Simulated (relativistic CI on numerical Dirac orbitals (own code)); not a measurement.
Inner-shell lines of Ra⁵⁴⁺

These numbers are calculated, not measured: Dirac-Coulomb-Breit CI, KLI orbitals optimised for each configuration, model QED, unscaled Slater integrals (own radial code, finite nucleus).

CI space (outside the closed core [Ar]): 3d10 4s2 4p4, 3d9 4s2 4p5, 3d9 4s2 4p4 4f, 3d9 4s2 4p4 5p, 3d10 4s 4p5, 3d9 4s 4p5 4f, 3d9 4s 4p5 5p. Levels of other configurations are missing.

The table holds the strongest lines. The upper levels have an inner-shell vacancy. Auger decay, open to those above the ionisation limit, is not computed, and radiative decays to configurations outside the model are missing too. Absolute energies can be off by a few tenths of a per cent, so close lines can change order. LS names give the leading component, which can be well under half, for lower levels too. Brackets number the levels in order of energy.

| λ (Å) | Upper | Lower | A (s⁻¹) | gA (s⁻¹) |
| --- | --- | --- | --- | --- |
| 3.85544 | 3d9 4s2 4p4 4f 3D°_3 [82] | 3d10 4s2 4p4 3P_2 [1] | 4.39e+14 | 3.08e+15 |
| 3.85432 | 3d9 4s 4p5 4f 3D_3 [353] | 3d10 4s 4p5 3P°_2 [5] | 3.57e+14 | 2.50e+15 |
| 3.85394 | 3d9 4s2 4p4 4f 3D°_1 [85] | 3d10 4s2 4p4 1S_0 [2] | 4.36e+14 | 1.31e+15 |
| 3.8536 | 3d9 4s2 4p4 4f 3P°_2 [83] | 3d10 4s2 4p4 3P_2 [1] | 4.44e+14 | 2.22e+15 |
| 3.85337 | 3d9 4s 4p5 4f 1D_2 [363] | 3d10 4s 4p5 1P°_1 [6] | 4.57e+14 | 2.28e+15 |
| 3.85334 | 3d9 4s2 4p4 4f 3D°_2 [212] | 3d10 4s2 4p4 3P_1 [3] | 4.50e+14 | 2.25e+15 |
| 3.85332 | 3d9 4s2 4p4 4f 3P°_1 [84] | 3d10 4s2 4p4 3P_2 [1] | 4.41e+14 | 1.32e+15 |
| 3.85311 | 3d9 4s2 4p4 4f 1F°_3 [215] | 3d10 4s2 4p4 1D_2 [4] | 4.45e+14 | 3.11e+15 |
| 3.8523 | 3d9 4s2 4p4 4f 3P°_1 [216] | 3d10 4s2 4p4 1D_2 [4] | 4.61e+14 | 1.38e+15 |
| 3.85226 | 3d9 4s 4p5 4f 3P_1 [359] | 3d10 4s 4p5 3P°_2 [5] | 4.31e+14 | 1.29e+15 |
| 3.85131 | 3d9 4s 4p5 4f 3D_1 [365] | 3d10 4s 4p5 1P°_1 [6] | 4.50e+14 | 1.35e+15 |
| 3.85047 | 3d9 4s 4p5 4f 3D_1 [490] | 3d10 4s 4p5 3P°_0 [8] | 4.55e+14 | 1.37e+15 |
| 3.85047 | 3d9 4s 4p5 4f 3D_1 [492] | 3d10 4s 4p5 3P°_1 [9] | 4.59e+14 | 1.38e+15 |
| 3.85031 | 3d9 4s 4p5 4f 3D_2 [493] | 3d10 4s 4p5 3P°_1 [9] | 4.60e+14 | 2.30e+15 |
| 3.8501 | 3d9 4s2 4p4 4f 3D°_1 [214] | 3d10 4s2 4p4 3P_1 [3] | 4.44e+14 | 1.33e+15 |
| 3.84996 | 3d9 4s2 4p4 4f 1D°_2 [217] | 3d10 4s2 4p4 1D_2 [4] | 4.53e+14 | 2.27e+15 |
| 3.84986 | 3d9 4s2 4p4 4f 3D°_1 [384] | 3d10 4s2 4p4 3P_0 [7] | 4.66e+14 | 1.40e+15 |
| 3.84921 | 3d9 4s 4p5 4f 3P_2 [362] | 3d10 4s 4p5 3P°_2 [5] | 2.46e+14 | 1.23e+15 |
| 3.69952 | 3d9 4s2 4p4 4f 3P°_1 [123] | 3d10 4s2 4p4 3P_2 [1] | 7.60e+14 | 2.28e+15 |
| 3.69808 | 3d9 4s2 4p4 4f 3D°_3 [124] | 3d10 4s2 4p4 3P_2 [1] | 3.61e+14 | 2.53e+15 |
| 3.69791 | 3d9 4s2 4p4 4f 3F°_2 [125] | 3d10 4s2 4p4 3P_2 [1] | 3.33e+14 | 1.67e+15 |
| 3.69785 | 3d9 4s 4p5 4f 3D_3 [419] | 3d10 4s 4p5 3P°_2 [5] | 4.53e+14 | 3.17e+15 |
| 3.69749 | 3d9 4s2 4p4 4f 1P°_1 [131] | 3d10 4s2 4p4 1S_0 [2] | 7.42e+14 | 2.23e+15 |
| 3.69699 | 3d9 4s2 4p4 4f 3D°_3 [127] | 3d10 4s2 4p4 3P_2 [1] | 3.19e+14 | 2.23e+15 |
| 3.69679 | 3d9 4s2 4p4 4f 1F°_3 [348] | 3d10 4s2 4p4 1D_2 [4] | 7.27e+14 | 5.09e+15 |
| 3.69676 | 3d9 4s 4p5 4f 3D_1 [421] | 3d10 4s 4p5 3P°_2 [5] | 4.64e+14 | 1.39e+15 |
| 3.69649 | 3d9 4s2 4p4 4f 3P°_2 [128] | 3d10 4s2 4p4 3P_2 [1] | 3.64e+14 | 1.82e+15 |
| 3.69646 | 3d9 4s 4p5 4f 1D_2 [438] | 3d10 4s 4p5 1P°_1 [6] | 7.72e+14 | 3.86e+15 |
| 3.69532 | 3d9 4s2 4p4 4f 3D°_2 [337] | 3d10 4s2 4p4 3P_1 [3] | 6.24e+14 | 3.12e+15 |
| 3.69525 | 3d9 4s 4p5 4f 1P_1 [439] | 3d10 4s 4p5 1P°_1 [6] | 7.74e+14 | 2.32e+15 |
| 3.69436 | 3d9 4s 4p5 4f 3P_2 [423] | 3d10 4s 4p5 3P°_2 [5] | 4.50e+14 | 2.25e+15 |
| 3.69263 | 3d9 4s2 4p4 4f 1P°_1 [352] | 3d10 4s2 4p4 1D_2 [4] | 6.84e+14 | 2.05e+15 |
| 3.69211 | 3d9 4s2 4p4 4f 1D°_2 [354] | 3d10 4s2 4p4 1D_2 [4] | 7.44e+14 | 3.72e+15 |
| 3.69197 | 3d9 4s2 4p4 4f 3D°_1 [489] | 3d10 4s2 4p4 3P_0 [7] | 7.98e+14 | 2.40e+15 |
| 3.69185 | 3d9 4s 4p5 4f 3D_3 [425] | 3d10 4s 4p5 3P°_2 [5] | 1.60e+14 | 1.12e+15 |

Timing: the run behind this took 1.4 s (wall time) on one thread (processor not recorded).
